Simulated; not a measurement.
Minus the highest occupied eigenvalue as an estimate of the ionisation energy, Fr40+ to Fr59+. The LB94 potential has the -1/r tail that LDA and GGA lack but no energy functional. All-electron calculation, Dirac Kohn-Sham, LB94 model potential, spin-unpolarised, spherical densities, finite nucleus; open shells fill j = l - 1/2 first; Fermi nuclear charge, rms radius 5.6951 fm. Program: a radial shooting solver on a logarithmic mesh with Libxc functionals.

\begin{tabular}{lrrrrrr}
species & configuration & HOMO & -e(HOMO) (eV) & <r> (bohr) & IE, NIST (eV) & kind \\ \hline
Fr40+ & [Kr] 4d10 4f1 & 4f5/2 & 1783.0 & 0.324 & 1810 & theory \\
Fr41+ & [Kr] 4d10 & 4d5/2 & 2115.1 & 0.351 & 2119 & theory \\
Fr42+ & [Kr] 4d9 & 4d5/2 & 2180.6 & 0.348 & 2182 & theory \\
Fr43+ & [Kr] 4d8 & 4d5/2 & 2246.8 & 0.346 & 2247 & theory \\
Fr44+ & [Kr] 4d7 & 4d5/2 & 2313.6 & 0.344 & 2317 & theory \\
Fr45+ & [Kr] 4d6 & 4d5/2 & 2381.0 & 0.342 & 2384 & theory \\
Fr46+ & [Kr] 4d5 & 4d5/2 & 2449.1 & 0.339 & 2450 & theory \\
Fr47+ & [Kr] 4d4 & 4d3/2 & 2562.9 & 0.330 & 2564 & theory \\
Fr48+ & [Kr] 4d3 & 4d3/2 & 2633.6 & 0.328 & 2631 & theory \\
Fr49+ & [Kr] 4d2 & 4d3/2 & 2704.8 & 0.326 & 2706 & theory \\
Fr50+ & [Kr] 4d1 & 4d3/2 & 2776.8 & 0.324 & 2774 & theory \\
Fr51+ & [Kr] & 4p3/2 & 3053.6 & 0.336 & 3049 & theory \\
Fr52+ & [Ar] 3d10 4s2 4p5 & 4p3/2 & 3123.9 & 0.334 & 3115 & theory \\
Fr53+ & [Ar] 3d10 4s2 4p4 & 4p3/2 & 3194.7 & 0.333 & 3190 & theory \\
Fr54+ & [Ar] 3d10 4s2 4p3 & 4p3/2 & 3266.0 & 0.331 & 3257 & theory \\
Fr55+ & [Ar] 3d10 4s2 4p2 & 4p1/2 & 3576.9 & 0.306 & 3556 & theory \\
Fr56+ & [Ar] 3d10 4s2 4p1 & 4p1/2 & 3654.5 & 0.305 & 3635 & theory \\
Fr57+ & [Ar] 3d10 4s2 & 4s1/2 & 3859.5 & 0.309 & 3828 & theory \\
Fr58+ & [Ar] 3d10 4s1 & 4s1/2 & 3937.3 & 0.307 & 3907 & semi-emp. \\
Fr59+ & [Ar] 3d10 & 3d5/2 & 6340.9 & 0.145 & 6365 & theory \\
\end{tabular}

Reference values: NIST Atomic Spectra Database (exp. = measured, semi-emp. = semi-empirical, theory = theoretical value adopted there). Spin polarisation and multiplet splitting are left out.

Beside tabulated values, note that spin-unpolarised runs miss the spin-polarisation part of the exchange energy of open shells.

Run times: 20 timed runs behind this took 0.13 to 0.2 s of wall time each (median 0.16 s), on one thread (processor not recorded).
